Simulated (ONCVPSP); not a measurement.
# Configuration tests for La (Z = 57) (ONCV)

ONCVPSP 4.0.1 input, shortened (lines: element, Z, core and valence counts, functional; n l f; lmax; l rc ep ncon nbas qcut; lloc lpopt rc5 dvloc0; l nproj debl; icmod fcfact rcfact), PBE, scalar-relativistic:

```
  La 57.00    9    3        4      upf
    1    0    2.00
    2    0    2.00
    2    1    6.00
    3    0    2.00
    3    1    6.00
    3    2   10.00
    4    0    2.00
    4    1    6.00
    4    2   10.00
    5    0    2.00
    5    1    6.00
    5    2    1.00
    3
    0    1.90    0.00    4    8    5.10
    1    3.00    0.00    4    8    5.70
    2    3.30    0.00    3    8    5.30
    3    3.05    0.36    3    7    4.30
    4    5    1.30    0.00
    0    2    2.00
    1    1    1.50
    2    1    2.30
    3    2    3.70
    0    0.00    0.00
```

In the f channel the program set the typed energies aside and used -0.624, 3.076 Ha.

Energies are relative to the spin-unpolarised reference configuration 5s2 5p6 5d1; without spin polarisation the order of configurations can differ from experiment.

| valence configuration | charge | ΔE all-electron (eV) | error AE − PS (meV) |
| --- | --- | --- | --- |
| 5s2 5p6 5d1 6s2 | 0 | -16.854 | +4.6 |
| 5s2 5p6 5d1 6s1 | +1 | -10.888 | +2.7 |
| 5s2 5p6 5d0 | +3 | 18.950 | +11 |
| 5s2 5p5 5d1 6s2 | +1 | 10.117 | -18 |

Levels in the configuration 5s2 5p6 5d1 6s1:

```
level  all-electron (eV)  pseudo (eV)
   5s            -44.743      -44.761
   5p            -28.201      -28.214
   5d             -8.509       -8.516
   6s             -8.344       -8.345
```

Note: ghosts flagged at negative energy: s at -77.0 eV, p at -13.9 eV; no localised positive-energy state flagged. A true bound ghost makes a file unfit for plane-wave use.

Timing: the ONCVPSP run behind this took 3.7 s (wall time) on one thread (processor not recorded).
